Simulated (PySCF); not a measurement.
## Np⁷⁶⁺: ionisation energy

Np⁷⁶⁺ [Ne] 3s2 3p5 [3p1/2^2 3p3/2^3, M_J = 3/2] → Np⁷⁷⁺ [Ne] 3s2 3p4 [3p1/2^2 3p3/2^2, M_J = 2], as a difference of total energies. Computed with PySCF 2.14 in an even-tempered Gaussian basis (17 s from 30 bohr⁻², ratio 2.4; 15 p from 39 bohr⁻², ratio 2.4; 4 d from 130 bohr⁻², ratio 2.6; 4 f from 200 bohr⁻², ratio 2.6), with the two-component X2C-1e Hamiltonian. Correlated levels: 1s2 frozen; the 50 highest virtual spinors dropped. "Screened" scales the spin-orbit matrix elements by Boettger's factors to mimic the two-electron term; Breit and QED terms are absent.

| method | ionisation energy (eV) |
| --- | --- |
| GHF (spin-free) | 10425.2 |
| GMP2 (spin-free) | 10426.7 |
| GHF (screened spin-orbit) | 10137.0 |
| GMP2 (screened spin-orbit) | 10138.4 |

Breit and QED terms and the two-electron picture change are absent.

The spin-free rows relax to the high-spin LS determinant and lack the spin-orbit shift.

The labels give the starting determinants; with spin-orbit coupling the two ends relaxed to ⟨J²⟩ = 3.75, ⟨L²⟩ = 2.13, ⟨S²⟩ = 0.88 and ⟨J²⟩ = 6.00, ⟨L²⟩ = 3.41, ⟨S²⟩ = 1.46.

For comparison: 10130 ± 110 eV (theoretical estimate listed by NIST; NIST Atomic Spectra Database, ionization energies).
